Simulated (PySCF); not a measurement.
Input for PySCF:
```python
from pyscf import gto, scf, mcscf
import numpy

mol = gto.M(
    atom='''
S    -0.00000000   -0.00000000   -0.58553682
F     0.00000000    0.00000000    1.04095435
''',
    basis='cc-pvdz',
    spin=1,
    verbose=4,
)

mf = scf.ROHF(mol)
mf.kernel()
mc = mcscf.CASSCF(mf, 6, 5)
mc.fix_spin_(ss=0.75)
mc.kernel()
occ = numpy.linalg.eigvalsh(mc.fcisolver.make_rdm1(mc.ci, mc.ncas, mc.nelecas))[::-1]
ss = mc.fcisolver.spin_square(mc.ci, mc.ncas, mc.nelecas)[0]
print('natural occupations', occ.round(4), ' <S^2>', round(ss, 4))
```

**Question.** What does this run give for the SCF-reference dipole moment, number of basis functions, SCF-reference Mulliken (on the basis functions themselves) charges in atom order?

**Answer.** 
SCF-reference dipole moment: 1.63 D
number of basis functions: 32
SCF-reference Mulliken (on the basis functions themselves) charges in atom order: S1 0.39, F2 -0.39

These values belong to the state on which the SCF converged, which isn't shown to be the lowest.
